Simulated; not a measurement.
C5H5ClF2Hf, SMILES `[F][Hf]1234([F])([Cl])[C@H]5[C@@H]1[C@@H]2[C@@H]3[C@H]54`, 14 atoms. Charge 0, multiplicity 1. Correlated methods include outer-core shells of Hf, which these sets cover unevenly. Hf: def2 effective core potential. Hardware: A = 2 threads of an AMD EPYC 7R13 on a shared host; B = 2 threads of an AMD EPYC 7R13 on a shared host and a share of an NVIDIA H100 80 GB. Correlated methods freeze the cores. Open-shell runs search over several starts.

Problem. Give the basis size and wall time and peak host memory of each of these runs. UKS PBE-D4/def2-TZVPP energy of the cation [B]; RHF-CCSD(T)/def2-TZVPP energy [B]; UKS PBE0-D4/def2-TZVPP energy of the cation [B]; UKS B3LYP-D4/def2-TZVPP energy of the cation [B]; RKS ωB97M-V/def2-QZVPP energy [B]; RKS PBE0-D4/def2-QZVPP energy [B]; RKS ωB97X-V/def2-TZVPP energy [B]; RKS PBE0-D4/def2-SVP energy [A]; RKS PBE0-D4/def2-TZVP frequencies [B]; RKS PBE0-D4/def2-TZVP relaxation (7 steps) [B]; UHF-MP2/def2-QZVPP energy of the cation [B]; UKS B2PLYP (frozen core)/def2-TZVPP energy of the cation [B]. (Estimate.)

Solution. The calculation gave: Other jobs shared the machine, so times are rough.

```json
{"level": "RKS PBE0-D4/def2-SVP", "job": "energy [A]", "functions": "173", "wall time": "5.5 s", "peak host memory (GiB)": "0.66"}
{"level": "RKS PBE0-D4/def2-QZVPP", "job": "energy [B]", "functions": "700", "wall time": "6 s", "peak host memory (GiB)": "1.3"}
{"level": "RKS ωB97X-V/def2-TZVPP", "job": "energy [B]", "functions": "385", "wall time": "6.5 s", "peak host memory (GiB)": "1"}
{"level": "UKS PBE0-D4/def2-TZVPP", "job": "energy of the cation [B]", "functions": "385", "wall time": "8.6 s", "peak host memory (GiB)": "1.1"}
{"level": "UKS B3LYP-D4/def2-TZVPP", "job": "energy of the cation [B]", "functions": "385", "wall time": "9 s", "peak host memory (GiB)": "1.1"}
{"level": "RKS ωB97M-V/def2-QZVPP", "job": "energy [B]", "functions": "700", "wall time": "11 s", "peak host memory (GiB)": "1.4"}
{"level": "UKS PBE-D4/def2-TZVPP", "job": "energy of the cation [B]", "functions": "385", "wall time": "18 s", "peak host memory (GiB)": "1"}
{"level": "RHF-CCSD(T)/def2-TZVPP", "job": "energy [B]", "functions": "385", "wall time": "26 s", "peak host memory (GiB)": "1.8"}
{"level": "RKS PBE0-D4/def2-TZVP", "job": "relaxation (7 steps) [B]", "functions": "324", "wall time": "27 s", "peak host memory (GiB)": "0.97"}
{"level": "UKS B2PLYP (frozen core)/def2-TZVPP", "job": "energy of the cation [B]", "functions": "385", "wall time": "30 s", "peak host memory (GiB)": "2.1"}
{"level": "UHF-MP2/def2-QZVPP", "job": "energy of the cation [B]", "functions": "700", "wall time": "53 s", "peak host memory (GiB)": "1.4"}
{"level": "RKS PBE0-D4/def2-TZVP", "job": "frequencies [B]", "functions": "324", "wall time": "4.8 min", "peak host memory (GiB)": "0.98"}
```

B3LYP here is the variant with VWN-RPA as its local correlation; programs differ in this.
